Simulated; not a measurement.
Results of a calculation; reference values are marked as such.
No IV, configuration [Rn] 5f12 6d1 (not the ground configuration).

Code: a radial shooting solver on a logarithmic mesh with Libxc functionals. Model: scalar-relativistic Kohn-Sham, r2SCAN, spin-polarised, spherical densities, finite nucleus; open shells are filled with parallel spins first (spin-orbit coupling, left out, can overturn this in heavy ions); meta-GGA in the generalised Kohn-Sham scheme; Fermi nuclear charge, rms radius 5.9 fm (estimated from 0.836 A^(1/3) + 0.57 fm).

Energy parts (eV):
| part | energy |
|---|---|
| total | -994407.72 |
| kinetic | 1228998.66 |
| electron-nucleus | -2569039.58 |
| Hartree | 361150.00 |
| exchange-correlation | -15516.81 |

Orbitals (lengths in bohr, moments of r in powers of bohr; <r^-3> diverges for s and p1/2; r(90%) holds 90 % of the orbital's charge):
| orbital | occ. | eigenvalue (eV) | <1/r> | <r> | r(90%) | <r^-3> |
|---|---|---|---|---|---|---|
| 1s up | 1 | -150133.4 | 149.8 | 0.01161 | 0.0218 | - |
| 1s down | 1 | -150133.5 | 149.8 | 0.01161 | 0.0218 | - |
| 2s up | 1 | -29321.57 | 35.42 | 0.04869 | 0.0765 | - |
| 2s down | 1 | -29321.53 | 35.42 | 0.04869 | 0.0765 | - |
| 2p up | 3 | -23345.42 | 27.63 | 0.04691 | 0.0770 | 74760 |
| 2p down | 3 | -23345.39 | 27.63 | 0.04691 | 0.0770 | 74760 |
| 3s up | 1 | -7682.026 | 12.90 | 0.1260 | 0.186 | - |
| 3s down | 1 | -7681.547 | 12.90 | 0.1260 | 0.186 | - |
| 3p up | 3 | -6056.644 | 10.76 | 0.1328 | 0.199 | 18940 |
| 3p down | 3 | -6056.124 | 10.76 | 0.1328 | 0.199 | 18940 |
| 3d up | 5 | -4863.798 | 9.830 | 0.1217 | 0.188 | 1884 |
| 3d down | 5 | -4863.382 | 9.830 | 0.1216 | 0.188 | 1884 |
| 4s up | 1 | -2104.175 | 5.651 | 0.2701 | 0.386 | - |
| 4s down | 1 | -2103.944 | 5.650 | 0.2701 | 0.386 | - |
| 4p up | 3 | -1574.316 | 4.822 | 0.2955 | 0.426 | 5261 |
| 4p down | 3 | -1574.184 | 4.821 | 0.2956 | 0.426 | 5259 |
| 4d up | 5 | -1117.416 | 4.341 | 0.3054 | 0.450 | 487.2 |
| 4d down | 5 | -1117.235 | 4.340 | 0.3054 | 0.450 | 487.0 |
| 4f up | 7 | -662.2049 | 3.996 | 0.2946 | 0.451 | 112.6 |
| 4f down | 7 | -661.8003 | 3.995 | 0.2945 | 0.451 | 112.6 |
| 5s up | 1 | -516.9735 | 2.611 | 0.5474 | 0.770 | - |
| 5s down | 1 | -515.6861 | 2.615 | 0.5469 | 0.770 | - |
| 5p up | 3 | -347.1743 | 2.211 | 0.6216 | 0.881 | 1362 |
| 5p down | 3 | -345.4602 | 2.215 | 0.6210 | 0.880 | 1367 |
| 5d up | 5 | -188.6018 | 1.869 | 0.7135 | 1.03 | 107.8 |
| 5d down | 5 | -186.6584 | 1.871 | 0.7131 | 1.03 | 108.1 |
| 5f up | 7 | -42.9688 | 1.349 | 0.9772 | 1.53 | 14.54 |
| 5f down | 5 | -41.0496 | 1.347 | 0.9795 | 1.54 | 14.51 |
| 6s up | 1 | -100.5227 | 1.127 | 1.185 | 1.68 | - |
| 6s down | 1 | -98.9655 | 1.124 | 1.187 | 1.69 | - |
| 6p up | 3 | -59.4209 | 0.8757 | 1.477 | 2.12 | 222.6 |
| 6p down | 3 | -58.0107 | 0.8753 | 1.476 | 2.12 | 222.0 |
| 6d up | 1 | -25.6155 | 0.5837 | 2.161 | 3.21 | 9.471 |
| 6d down | 0 | -24.0684 | 0.5843 | 2.165 | 3.23 | 9.556 |

The highest occupied level is 6d up at -25.616 eV. The electron density at the nucleus is 1.636e+07 e/bohr^3 (large components only). The spin density at the nucleus is -35.89 e/bohr^3 (1s 0.11, 2s -3.12, 3s -22.12, 4s 30.88, 5s -72.88, 6s 31.25). Summed over all electrons, <r^2> = 49.52 bohr^2, which gives a Langevin (diamagnetic) susceptibility term of -39.2 x 10^-6 cm^3/mol. The density falls to 0.001 e/bohr^3 at r = 3.48 bohr. Spin moment in Bohr magnetons: 3.

Timing: the run behind this took 0.34 s on one thread (processor not recorded).
